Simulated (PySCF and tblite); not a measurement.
C₄H₂BrNO₃, numbered as in [O:1]=[C:2]([OH:3])[c:4]1[cH:5][o:6][c:7]([Br:8])[n:9]1. Search: ETKDG, MMFF94s, GFN2-xTB, 90 starts; geometries at GFN2-xTB. Energies: PBE0-D3(BJ)/pcSseg-1, with GFN2-xTB thermal terms (modes under about 100 cm⁻¹ blended into free rotors). Symmetry numbers and mirror images are counted. Conformers within 2.5 kcal/mol (GFN2-xTB free energy) were kept, 4 at most. GIAO shieldings: PBE0/pcSseg-1. Shifts are against TMS (¹H), TMS (¹³C), NH3 (¹⁵N) at the same level. (PySCF 2.14, tblite 0.8.)

Torsions listed: O1–C2–O3–H3, O3–C2–C4–N9.

Two conformers hold nearly all the population. I: 0°, 180°; δ(C2) = 162.41 ppm. II: 0°, 0°; δ(C2) = 165.80 ppm. The average over the ensemble at 298.15 K is 164.80 ppm.

Problem. What populations and free-energy difference follow from a two-state model?

Solution. p(I) = (164.80 − 165.80)/(162.41 − 165.80) = 0.29, so K = p(II)/p(I) = 2.39 and G(II) − G(I) = −RT ln K = -0.52 kcal/mol. The weights computed directly are 29.5 % and 70.5 %.

The minima are those of GFN2-xTB; planar forms about aryl–S or allylic bonds may be saddles in DFT. Spin–orbit effects of the heavy atoms on shieldings are missing.


¹⁵N shifts are against a computed isolated NH3 molecule, about 20 ppm from the liquid.

Conformer gaps in pcSseg-1 on xTB geometries can be 2 kcal/mol off for S=O, P=O and other polar bonds.

Timing: the calculation behind this (11 atoms in its input) took 55 s (wall time) on one thread of Arm Neoverse V1. The host was shared, so the time is rough.
